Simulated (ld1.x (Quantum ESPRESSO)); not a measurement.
Building the ultrasoft potential for U (Z = 92) (PBE, fully relativistic).

* Element: U
* Generator: ld1.x (Quantum ESPRESSO) 7.5
* Type: ultrasoft
* Functional: PBE
* Relativity: fully relativistic
* Frozen core: [Xe] 4f14 5d10
* Valence charge: 14
* Reference configuration: 5f3 6s2 6p6 6d1 7s0.5 7p0 (charge +1.5)
* Partial waves: 6s (bound): rcut 2.25, rcutus 2.40 bohr; 7s (bound): rcut 2.25, rcutus 2.40 bohr; 6p (bound): rcut 2.30, rcutus 2.40 bohr; 7p (bound, empty): rcut 2.30, rcutus 2.40 bohr; 6d (bound): rcut 2.25, rcutus 3.05 bohr; 6d channel at 0.15 Ry: rcut 2.25, rcutus 3.05 bohr; 5f (bound): rcut 1.45, rcutus 1.80 bohr; 5f channel at -0.2 Ry: rcut 1.45, rcutus 1.80 bohr
* Local potential: all-electron potential smoothed inside 1.35 bohr (lloc = -1)
* Core correction: none
* Augmentation charge: PSQ, radius 1.20 bohr

Open shells are filled in proportion to 2j + 1 (rel_dist='average').

Poles of the logarithmic derivatives, all-electron (AE) and pseudo (PS). s: poles at -4.2, 1.0 (AE) and -4.2, 1.0 (PS) Ry. p1/2: poles at -2.8, 1.9 (AE) and -4.3, -2.8, 2.2 (PS) Ry. p3/2: poles at -2.1, 2.7 (AE) and -2.1 (PS) Ry. d3/2: poles at -0.2, 4.6 (AE) and -0.2, 4.8 (PS) Ry. d5/2: poles at -0.1, 4.8 (AE) and -0.1, 4.2 (PS) Ry. f5/2: poles at -0.9, 2.5 (AE) and -0.9, 2.5 (PS) Ry. f7/2: poles at -0.8, 2.5 (AE) and -0.8, 2.5 (PS) Ry. Test radius 3.31 bohr.

* Configuration tests: test run stopped at test 5 of 7 (negative rho), 2 before it not solved; not counted: 5f3 6s2 6p6 6d1 7s2 7p0 (pseudo-atom not self-consistent, printed error -45.5 eV); 5f3 6s2 6p6 6d1 7s1 7p0 (pseudo-atom not self-consistent, printed error +164 meV)
* Lowest eigenvalue of the overlap operator: -2.44 (p3/2 channel); it is negative, so in a basis up to 400 Ry S is not positive definite and the file is unfit for use
* Density cutoff estimated by the generator: 373 Ry

An occupied level of the Bessel-basis test differs from the generator's by 0.07 Ry, so cutoffs and ghosts were not judged. Its overlap operator is not positive definite in a basis up to 400 Ry (lowest eigenvalue s -0.01, p1/2 -0.05, p3/2 -2.44, d5/2 -0.70), so the file is unfit for use: the generalised eigenproblem breaks down once the basis is large enough, and its test numbers describe a broken file.

Cost: the calculation behind this needed 8.1 s (wall time) on one thread (processor not recorded).
